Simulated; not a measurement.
N, 7 electrons, occupied as 1s1.75 2s2 2p3 3s0.25 (fractional occupations, a model configuration). All-electron calculation, non-relativistic Kohn-Sham, BLYP, spin-polarised, spherical densities, point nucleus; open shells are filled with parallel spins first. Program: a radial shooting solver on a logarithmic mesh with Libxc functionals.

Normalised radial functions P(r) = r R(r), r in bohr:

r         1s up
0.01359  0.4391
0.01769  0.5556
0.02285  0.6921
0.02952  0.8532
0.03813  1.0377
0.04926  1.2403
0.06414  1.4561
0.08285  1.6522
0.107    1.8069
0.1383   1.8852
0.1786   1.8526
0.2325   1.6799
0.3004   1.3843
0.388    1.0083
0.5012   0.6285
0.6475   0.3219
0.8431   0.1241
1.089    0.0355
1.407    0.0068
1.817    0.0008
2.347    0.0000
3.032    0.0000
3.948    0.0000
5.1      0.0000
6.588    0.0000
8.511    0.0000
10.99    0.0000
14.32    0.0000
18.49    0.0000
23.89    0.0000

1s up: eigenvalue -403.34 eV, 0 radial nodes, <r> = 0.227 bohr, 90 % of the charge inside 0.407 bohr.

Cost: the calculation behind this took 0.13 s of wall time on one thread (processor not recorded).
